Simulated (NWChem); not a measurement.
Molecule: GaPH6O; SMILES of its parts P.[OH][GaH2]

```xyz
9

Ga    -0.3930     0.7609    -0.0043
H     -1.1100     0.9420     1.3870
H     -1.0872     0.8504    -1.4079
O      1.3973     1.0620    -0.0671
H      1.7708     1.2937     0.7884
P      0.0401    -1.8445    -0.0011
H      0.8704    -2.3332     1.0408
H      0.8470    -2.2495    -1.0941
H     -0.8874    -2.9214    -0.0293
```
Atoms are numbered in this order, from 1.

Results from NWChem. All runs use the structure optimised with PBE0/def2-SVP. Ions are spin-unrestricted doublets at the neutral geometry; other ion states weren't tried.

Question: Predict the results for PBE/def2-SVP. Quantities: vertical ionisation energy, ΔSCF (eV); −ε(HOMO) (eV).

Answer: 
```json
{
 "vertical ionisation energy, ΔSCF (eV)": "9.20",
 "−ε(HOMO) (eV)": "5.90"
}
```
